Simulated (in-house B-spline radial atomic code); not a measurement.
Ionisation energies with and without relativity, with size and susceptibility from the Dirac run. Dirac energy differences include first-order Breit, QED and recoil terms. NIST's values go from ground level to ground level; the uncertainty of those that are theory runs from under 0.1 % in few-electron ions to several per cent in heavy many-electron ones. Computed with a B-spline radial code for spherical atoms: non-relativistic Hartree-Fock and Dirac-Hartree-Fock, averages of the configuration (point nuclei without relativity, finite nuclei with it).

For ions that NIST doesn't list, the configuration is carried over from the isoelectronic series.

| ion | configuration | configuration after | ionisation non-relativistic (eV) | ionisation Dirac Breit and QED (eV) | tabulated value (eV) | tabulated kind | radius at density 0.001 (bohr) | diamagnetic susceptibility (10⁻⁶ cm³/mol) |
| --- | --- | --- | --- | --- | --- | --- | --- | --- |
| N3+ | [He] 2s2 | [He] 2s1 | 74.98 | 75.02 | 77.4735 | measured | 2.421 | -2.4047 |
| Mn3+ | [Ar] 3d4 | [Ar] 3d3 | 49.21 | 48.94 | 51.21 | semi-empirical | 2.721 | -10.412 |
| Ni3+ | [Ar] 3d7 | [Ar] 3d6 | ? | ? | ? | semi-empirical | ? | ? |
| Nb3+ | [Kr] 4d2 | [Kr] 4d1 | ? | ? | ? | measured | ? | ? |
| Cd3+ | [Kr] 4d9 | [Kr] 4d8 | 53.08 | 52.36 | 51 | tabulated theory | 2.99 | -20.331 |
| Es3+ | [Rn] 5f10 | [Rn] 5f9 | 48.06 | 38.55 | 38.8 | semi-empirical | 3.332 | -38.337 |
| Cn3+ | [Rn] 5f14 6d7 7s2 | [Rn] 5f14 6d6 7s2 | 53.24 | 47.65 | - | - | 3.677 | -45.611 |

Problem. Fill in the row of Ni3+.

Solution. ionisation non-relativistic (eV): 55.48; ionisation Dirac Breit and QED (eV): 55.12; tabulated value (eV): 54.92; radius at density 0.001 (bohr): 2.618; diamagnetic susceptibility (10⁻⁶ cm³/mol): -10.125.

Problem. Fill in the row of Nb3+.

Solution. ionisation non-relativistic (eV): 36.26; ionisation Dirac Breit and QED (eV): 35.80; tabulated value (eV): 37.611; radius at density 0.001 (bohr): 3.288; diamagnetic susceptibility (10⁻⁶ cm³/mol): -20.015.

Cost: 28 timed runs behind this took 0.02 to 1.9 s of wall time each (median 0.28 s), on one thread (processor not recorded).
